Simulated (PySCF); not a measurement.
A PySCF script (with the pyscf-properties extension) for the NMR shieldings of `O(C)[Si@H](Br)CO[SiH3]`, C2H9BrO2Si2, on a GFN2-xTB geometry:

```python
import basis_set_exchange as bse
import numpy as np
from pyscf import gto, dft
from pyscf.prop import nmr

atoms = """
C    -3.386386   -0.147299   -0.068942
O    -2.011097   -0.235954   -0.311565
Si   -0.785250   -0.186163    0.732426
Br   -1.021978    1.620352    1.981580
C     0.796995   -0.065021   -0.281221
O     1.815664   -0.180677    0.684200
Si    3.397466    0.154184    0.513710
H    -3.602756    0.647458    0.648502
H    -3.880094    0.073166   -1.014493
H    -3.758623   -1.094453    0.325220
H    -0.754904   -1.280118    1.691746
H     0.887857   -0.871249   -1.013263
H     0.897504    0.877031   -0.827564
H     4.006940   -0.743810   -0.472572
H     3.815121   -0.091774    1.881722
H     3.575944    1.533270    0.054069
"""
names = dict.fromkeys(["C", "O", "Si", "Br", "H"], "pcSseg-1")
basis = {el: gto.basis.parse(bse.get_basis(n, elements=[el], fmt="nwchem")) for el, n in names.items()}
mol = gto.M(atom=atoms, basis=basis, charge=0, verbose=0)
mf = dft.RKS(mol, xc="PBE0")
mf.grids.level = 2
mf.grids.alignment = dft.numint.BLKSIZE   # the property module wants whole blocks of grid points
mf.conv_tol = 1e-9
mf.kernel()

calc = nmr.RKS(mf)   # GIAO
C = mf.mo_coeff
Co = C[:, mf.mo_occ > 0]
resp = mf.gen_response(singlet=True, hermi=2)
def vind(x):   # induced exchange potential for any number of trial vectors
    d = np.einsum("pi,xij,qj->xpq", C, 2 * x.reshape(-1, C.shape[1], Co.shape[1]), Co, optimize=True)
    return np.einsum("xpq,pi,qj->xij", resp(d - d.transpose(0, 2, 1)), C, Co, optimize=True).ravel()
mo1, _ = nmr.rhf.solve_mo1(calc, with_cphf=vind)
sigma = calc.kernel(mo1)
for i, s in enumerate(sigma):   # ppm
    print("%2d %-2s %9.2f" % (i, mol.atom_pure_symbol(i), np.trace(s) / 3))
```

Problem. Give the expected output.

Solution. 
```
 0 C     134.43
 1 O     302.85
 2 Si    352.64
 3 Br   2653.18
 4 C     127.21
 5 O     361.09
 6 Si    378.22
 7 H      27.61
 8 H      27.83
 9 H      27.98
10 H      26.08
11 H      27.87
12 H      28.20
13 H      26.85
14 H      26.84
15 H      26.87
```

These numbers come from an equivalent density-fitted implementation of the same equations, which agrees with the script to about 0.01 ppm for H and up to a few tenths of a ppm for heavy atoms, so last digits may differ.

Relativistic effects, spin–orbit coupling among them, are left out; they matter for Br and for the light atoms bonded to it.

Size and cost of the density-fitted run: 202 basis functions, 67 s wall time on 1 thread of an Arm Neoverse N1, shared host; peak memory 1 GiB.
